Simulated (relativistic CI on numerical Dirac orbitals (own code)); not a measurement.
# Radial parameters of Og⁶²⁺

Calculated at this level of theory: Dirac-Coulomb-Breit CI, KLI orbitals optimised for each configuration, QED by a radiative potential, unscaled Slater integrals (own radial code, finite nucleus).

Slater integrals F^k, G^k are unscaled and averaged over j, outside the closed core [Ar] 3d10; ζ comes from projecting the Hamiltonian with its Breit term on Σ l·s of the shell.

- 4s²4p⁶4d¹⁰4f¹⁰: F^2(4f,4f) = 491370, F^4(4f,4f) = 322460, F^6(4f,4f) = 236540, ζ(4f) = 123120 cm⁻¹; <r>(4f) = 0.2168, <r^2>(4f) = 0.05333 (bohr units).
- 4s²4p⁶4d⁹4f¹¹: ζ(4d) = 564080, F^2(4f,4f) = 490810, F^4(4f,4f) = 322070, F^6(4f,4f) = 236250, F^2(4d,4f) = 428170, F^4(4d,4f) = 277300, G^1(4d,4f) = 424740, G^3(4d,4f) = 296390, G^5(4d,4f) = 218800, ζ(4f) = 122530 cm⁻¹; <r>(4d) = 0.2342, <r^2>(4d) = 0.06294, <r>(4f) = 0.217, <r^2>(4f) = 0.05343 (bohr units).
- 4s²4p⁶4d⁸4f¹²: F^2(4d,4d) = 423470, F^4(4d,4d) = 287510, ζ(4d) = 563770, F^2(4f,4f) = 490260, F^4(4f,4f) = 321680, F^6(4f,4f) = 235950, F^2(4d,4f) = 427960, F^4(4d,4f) = 277200, G^1(4d,4f) = 424920, G^3(4d,4f) = 296410, G^5(4d,4f) = 218780, ζ(4f) = 121950 cm⁻¹; <r>(4d) = 0.2343, <r^2>(4d) = 0.063, <r>(4f) = 0.2172, <r^2>(4f) = 0.05353 (bohr units).

Give the Racah parameters of the d shell in 4s²4p⁶4d⁸4f¹².

B = F²/49 − 5F⁴/441 = 5383 cm⁻¹ and C = 35F⁴/441 = 22818 cm⁻¹.

Averages of the first 10 configurations, taken without configuration mixing, which lowers the lowest level and can move excited configurations by several eV; other configurations of the list can lie among them:

| Configuration | Parity | States | Average energy above the lowest level (eV) |
| --- | --- | --- | --- |
| 4s²4p⁶4d¹⁰4f¹⁰ | even | 1001 | 110.4 |
| 4s²4p⁶4d⁹4f¹¹ | odd | 3640 | 720.8 |
| 4s²4p⁶4d⁸4f¹² | even | 4095 | 1335.9 |
| 4s²4p⁶4d¹⁰4f⁹5s | odd | 4004 | 698.4 |
| 4s²4p⁶4d¹⁰4f⁸5s² | even | 3003 | 1305.3 |
| 4s²4p⁵4d¹⁰4f¹¹ | even | 2184 | 1609.1 |
| 4s²4p⁴4d¹⁰4f¹² | even | 1365 | 3109.6 |
| 4s4p⁶4d¹⁰4f¹¹ | odd | 728 | 2618.5 |
| 4s²4p⁵4d⁹4f¹² | odd | 5460 | 2219.8 |
| 4p⁶4d¹⁰4f¹² | even | 91 | 5132.4 |

The calculation behind this took 1.2 s (wall time) on one thread (processor not recorded).
